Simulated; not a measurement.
Species: Am13+. Configuration: [Hg] 6p2.

Calculated with a radial shooting solver on a logarithmic mesh with Libxc functionals: scalar-relativistic Kohn-Sham, r2SCAN, spin-polarised, spherical densities, finite nucleus; open shells are filled with parallel spins first (spin-orbit coupling, left out, can overturn this in heavy ions); meta-GGA in the generalised Kohn-Sham scheme; Fermi nuclear charge, rms radius 5.9048 fm.

Energy parts (eV):
part                       energy
total                  -825196.19
kinetic                 982928.34
electron-nucleus      -2081108.85
Hartree                 286360.41
exchange-correlation    -13376.09

Orbitals (lengths in bohr, moments of r in powers of bohr; r(max) is where P^2 peaks):
orbital  occ.  eigenvalue (eV)      <r^2>    r(max)
1s up       1        -125771.4  0.0002390  0.007661
1s down     1        -125771.2  0.0002390  0.007661
2s up       1        -24036.95   0.003553   0.04594
2s down     1        -24036.89   0.003553   0.04594
2p up       3        -19790.02   0.003232   0.03961
2p down     3        -19789.87   0.003232   0.03961
3s up       1        -6322.791    0.02273    0.1302
3s down     1        -6322.702    0.02273    0.1302
3p up       3        -5148.864    0.02469    0.1338
3p down     3        -5148.751    0.02469    0.1338
3d up       5        -4175.255    0.02064    0.1097
3d down     5        -4175.132    0.02064    0.1097
4s up       1        -1821.388     0.1040    0.2895
4s down     1        -1821.167     0.1040    0.2895
4p up       3        -1436.687     0.1222    0.3106
4p down     3        -1436.469     0.1222    0.3106
4d up       5        -1064.332     0.1328    0.3133
4d down     5        -1064.085     0.1327    0.3134
4f up       7        -677.2386     0.1291    0.2709
4f down     7        -676.9803     0.1290    0.2709
5s up       1        -584.4611     0.4314    0.5952
5s down     1        -583.9027     0.4319    0.5955
5p up       3        -461.3979     0.5397    0.6593
5p down     3        -460.9965     0.5394    0.6598
5d up       5        -333.1544     0.7015    0.7327
5d down     5        -332.5735     0.6961    0.7328
5f up       0        -208.6279      1.063    0.8585
5f down     0        -207.0613      1.038    0.8534
6s up       1        -246.9153      1.618     1.177
6s down     1        -242.8595      1.588     1.168
6p up       2        -205.7983      2.034     1.326
6p down     0        -200.8717      2.020     1.321
7s up       0        -132.3992      4.593     2.067
7s down     0        -129.5241      4.504     2.054

The highest occupied level is 6p up at -205.80 eV. The configuration is held as typed, so some empty levels lie below it. The density falls to 0.001 e/bohr^3 at r = 2.50 bohr. For comparison, the ionisation energy in NIST's Atomic Spectra Database is 225 eV (theoretical). In exact Kohn-Sham theory the highest level is minus the ionisation energy; the functional's error, spin-orbit coupling or QED terms that a run lacks, the filling of open shells and the uncertainty of a tabulated value can all part the two. The spin density at the nucleus is -95.9 e/bohr^3 (1s -10.3, 2s 4.9, 3s 6.9, 4s 6.3, 5s 19.9, 6s -123.6). Summed over all electrons, <r^2> = 22.86 bohr^2, which gives a Langevin (diamagnetic) susceptibility term of -18.1 x 10^-6 cm^3/mol.

Run time: the calculation behind this took 0.31 s of wall time on one thread (processor not recorded).
